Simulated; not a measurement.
The numbers below are computed, except where a source is named.
Q: The mean radii <r> (bohr) of the occupied orbitals of an atom or ion are listed with their occupations. Level of theory: Dirac Kohn-Sham, LB94 model potential, spin-unpolarised, spherical densities, finite nucleus; Fermi nuclear charge, rms radius of each element as measured or else 0.836 A^(1/3) + 0.57 fm (a radial shooting solver on a logarithmic mesh with Libxc functionals).

| orbital | occ. | <r> |
|---|---|---|
| 1s1/2 | 2 | 0.01295 |
| 2s1/2 | 1 | 0.05166 |

Name the element and its charge. Open shells, if any, fill j = l - 1/2 first.

A: Z = 95, americium, charge +92: Am92+ in [He] 2s1. The 1s radius gives Z: for a bare nucleus <r> = (2 gamma + 1)/(2Z) with gamma = sqrt(1 - (Z/c)^2), 0.01285 bohr for Z = 95, and screening makes it slightly larger (0.01295 here). The occupations add up to 3, and the charge is Z minus that.

Timing: the run behind this needed 0.01 s of wall time on one thread (processor not recorded).
